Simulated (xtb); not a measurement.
Species: C3H4O2, SMILES `C=CC(=O)O` (charge 0, multiplicity 1).

Question: Give a relaxed geometry from xtb with GFN2-xTB.

Answer: This is not unique; one that fits is the end point of this relaxation (other conformers can exist; outside a Z-matrix the atoms follow the SMILES, hydrogens last).
Z-matrix (Å, degrees):
```
C
C 1 1.3253
H 2 1.0770 1 121.71
H 2 1.0772 3 117.13 1 179.99
H 1 1.0803 2 122.57 3 0.00
C 1 1.4758 5 113.89 2 -180.00
O 6 1.2057 1 124.19 5 0.00
O 6 1.3426 7 122.03 1 -180.00
H 8 0.9695 6 109.62 7 0.00
```
